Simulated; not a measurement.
**Which is lower?**

The two ends of one reaction step of CH₆Cl₃Si₂, doublet (PBE0-D4/def2-TZVP).

A:

```
12
angstrom
H 1.2019 -0.8920 -0.2902
C 0.2408 -1.4099 -0.3278
Si -0.8794 -0.6400 -1.6150
Si 0.8971 1.5446 2.0789
Cl 1.5234 2.7612 3.5951
Cl -1.1428 1.4338 2.0982
Cl 1.5228 2.3127 0.2922
H 0.4329 -2.4594 -0.5619
H -0.2176 -1.3643 0.6627
H -0.2497 -0.7136 -2.9613
H -1.1492 0.7880 -1.3023
H -2.1800 -1.3613 -1.6686
```

B:

H1  (1.288, 0.562, 0.547)
C2  (-0.300, -1.925, -0.225)
Si3  (-0.640, -0.747, -1.597)
Si4  (0.751, 1.625, 1.407)
Cl5  (2.148, 2.140, 2.789)
Cl6  (-0.913, 0.954, 2.359)
Cl7  (0.283, 3.248, 0.284)
H8  (0.426, -2.728, -0.312)
H9  (-0.837, -1.894, 0.717)
H10  (0.622, -0.404, -2.309)
H11  (-1.249, 0.499, -1.062)
H12  (-1.580, -1.331, -2.597)
(Å)

Basis: def2-TZVPP; cores frozen in the correlated methods; orbitals are unrestricted. B3LYP uses VWN-RPA correlation.

Question: Which structure is lower at CCSD(T), and by how much? (An estimate is asked for; the value comes from the calculation.)

Answer: The calculation gives: A, by 0.484 eV (electronic energy, against the other). By their contacts, A is a complex of SiCl₃ ([Cl][Si]([Cl])[Cl]) + CH₆Si ([CH3][SiH3]) and B is a complex of SiHCl₃ ([Cl][SiH]([Cl])[Cl]) + CH₅Si ([CH2][SiH3]).

All methods give the same order:

| method | E(B) − E(A) (eV) |
| --- | --- |
| SPW92 | 0.828 |
| PBE-D4 | 0.716 |
| BLYP-D4 | 0.640 |
| r2SCAN-D4 | 0.542 |
| B97M-V | 0.526 |
| PBE0-D4 | 0.605 |
| B3LYP-D4 | 0.563 |
| r2SCAN0-D4 | 0.497 |
| BHLYP-D4 | 0.420 |
| CAM-B3LYP-D4 | 0.512 |
| wB97X-V | 0.484 |
| wB97M-V | 0.489 |
| B2PLYP | 0.539 |
| PBE-QIDH | 0.534 |
| RPA on PBE | 0.520 |
| HF | 0.175 |
| MP2 | 0.577 |
| CCSD | 0.432 |
| CCSD(T) | 0.484 |

T1 diagnostic: at most 0.012. ⟨S²⟩ of the unrestricted Hartree–Fock references: 0.76 (a pure state has 0.75).

Labels in which every atom is bracketed show which atoms are joined, not bond orders.

For scale, one of the runs: CCSD(T)/def2-TZVPP, 325 basis functions, launched by `dft run in.yaml --threads 4 --pin off --events-out ev --progress --plain --max-ram 66560MiB --backend cuda --devices 0, --max-vram 37GiB`. The run took 35 s on 4 CPU threads of an AMD EPYC 7R13 and a share of one NVIDIA H100 (shared host), with 0.87 GiB of host memory at its peak.
